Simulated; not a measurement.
Polarisabilities and homonuclear dispersion coefficients (atomic units). Method: scalar-relativistic Kohn-Sham, LDA (Slater exchange, Perdew-Wang correlation), spin-polarised, spherical densities, finite nucleus; open shells are filled with parallel spins first (spin-orbit coupling, left out, can overturn this in heavy ions); Fermi nuclear charge, rms radius of each element as measured or else 0.836 A^(1/3) + 0.57 fm; computed with a radial shooting solver on a logarithmic mesh with Libxc functionals. Response by self-consistent Sternheimer equations with the Hartree and adiabatic LDA kernel, the relativistic mass of each level held fixed and spin-orbit coupling left out. For heavy and open-shell atoms this level of theory can miss by tens of per cent. "Uncoupled" leaves out the induced potential. Quadrupole and octupole values are given only where no p, d or f shell is open.

| species | configuration | alpha1 (bohr^3) | alpha1, uncoupled | alpha2 (bohr^5) | alpha3 (bohr^7) | C6 | C8 | recommended alpha1 |
|---|---|---|---|---|---|---|---|---|
| U | [Rn] 5f3 6d1 7s2 | 145.8 | 294.5 | - | - | - | - | 129 +/- 17 |
| Md | [Rn] 5f13 7s2 | 105.2 | 184.1 | - | - | 1417 | - | 109 +/- 20 |
| Np2+ | [Rn] 5f5 | 19.60 | 58.29 | - | - | - | - | - |
| As | [Ar] 3d10 4s2 4p3 | 33.23 | 47.88 | - | - | 282.1 | - | 30 +/- 1 |
| Mn2+ | [Ar] 3d5 | 4.192 | 5.109 | - | - | 12.44 | - | - |
| Sc3+ | [Ar] | 2.163 | 3.430 | 3.642 | 12.96 | 5.731 | 56.59 | - |

Recommended values: Schwerdtfeger and Nagle, table of static dipole polarisabilities (2023 update), measured or computed.

Cost: 6 timed runs behind this needed 0.56 to 3 s of wall time each (median 1.8 s), on one thread (processor not recorded).
